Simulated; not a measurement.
The structure below was handed to an optimiser as a first guess. H6S2Si2 (intended: SMILES [SiH3][SiH](S)S), torsions set: H5-Si1-Si2-S3 = -120 deg, S4-Si2-S3-H9 = -60 deg, S3-Si2-S4-H10 = 120 deg.

```xyz
10

Si    -1.0421    -0.5755    -0.7290
Si     0.7340     0.6510    -0.1582
S      0.1150     2.2316     1.1552
S      2.1665    -0.5942     0.8436
H     -0.8361    -1.9646    -0.2937
H     -1.2072    -0.5359    -2.1895
H     -2.2427    -0.0262    -0.0821
H      1.3424     1.2261    -1.3669
H     -0.3769     1.3187     2.1067
H      1.3470    -1.7309     0.7138
```
Charge 0, spin multiplicity 1.

What does the optimisation end at, by B3LYP (VWN5)-D3(BJ)/def2-TZVP, restricted?

After 30 energy evaluations the energy has fallen by 7.26 kcal/mol and the intended bonds are there. The end point (Cs): minimum. The set torsions now read -64, -77, 77°.

Final geometry:
```xyz
10

Si    -1.1662    -0.5439    -0.7884
Si     0.7162     0.6855    -0.1438
S      0.2277     1.9183     1.5551
S      2.3911    -0.6445     0.1225
H     -1.4992    -1.4546     0.3372
H     -0.8827    -1.3553    -1.9958
H     -2.3216     0.3486    -1.0431
H      1.1876     1.6513    -1.1594
H     -0.3690     0.9333     2.2493
H      1.7160    -1.5386     0.8661
```

Another start of this set ends 0.31 kcal/mol lower at this level (same bonds; that end against this one: another conformation, H–S–Si–Si torsions 58/177° against 48°; C1). Bonds are judged by distance (1.2 times the sum of covalent radii, 1.32 for bridging hydrogen, 1.5 where pieces are held stiffly; atoms across a flat four-ring of two O, N, S or halogen bridges, and doubly bridged s-block atoms, are not joined).
